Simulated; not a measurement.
All-electron atom: Bh+ in [Hg] 5f14 6p5 6d4 7s2 7d1 (not the ground configuration).

Calculated with a radial shooting solver on a logarithmic mesh with Libxc functionals: scalar-relativistic Kohn-Sham, LDA (Slater exchange, Perdew-Wang correlation), spin-unpolarised, spherical densities, finite nucleus; Fermi nuclear charge, rms radius 5.97 fm (estimated from 0.836 A^(1/3) + 0.57 fm).

Energy parts (eV):
total: -1128127.51
kinetic: 1438186.19
electron-nucleus: -2956078.33
Hartree: 406229.35
exchange-correlation: -16464.71

Orbitals (lengths in bohr, moments of r in powers of bohr):
| orbital | occ. | eigenvalue (eV) | <r^2> |
|---|---|---|---|
| 1s | 2 | -169762.2 | 0.0001651 |
| 2s | 2 | -33812.57 | 0.002415 |
| 2p | 6 | -26225.06 | 0.002398 |
| 3s | 2 | -8952.550 | 0.01561 |
| 3p | 6 | -6913.009 | 0.01809 |
| 3d | 10 | -5547.698 | 0.01533 |
| 4s | 2 | -2496.909 | 0.07005 |
| 4p | 6 | -1835.361 | 0.08642 |
| 4d | 10 | -1315.525 | 0.09316 |
| 4f | 14 | -813.9946 | 0.08551 |
| 5s | 2 | -627.0906 | 0.2754 |
| 5p | 6 | -409.3850 | 0.3639 |
| 5d | 10 | -224.5438 | 0.4773 |
| 6s | 2 | -116.3511 | 1.221 |
| 6p | 5 | -61.6330 | 1.919 |
| 5f | 14 | -55.1383 | 0.8008 |
| 7s | 2 | -19.8128 | 7.137 |
| 6d | 4 | -19.4987 | 4.147 |
| 7p | 0 | -10.2845 | 13.82 |
| 7d | 1 | -4.0428 | 42.49 |
| 6f | 0 | -2.2069 | 64.71 |

The highest occupied level is 7d at -4.043 eV. The configuration is held as typed, so some empty levels lie below it. The density falls to 0.001 e/bohr^3 at r = 4.65 bohr. Summed over all electrons, <r^2> = 107.2 bohr^2, which gives a Langevin (diamagnetic) susceptibility term of -84.9 x 10^-6 cm^3/mol. The electron density at the nucleus is 2.554e+07 e/bohr^3 (large components only).

The run behind this took 0.25 s on one thread (processor not recorded).
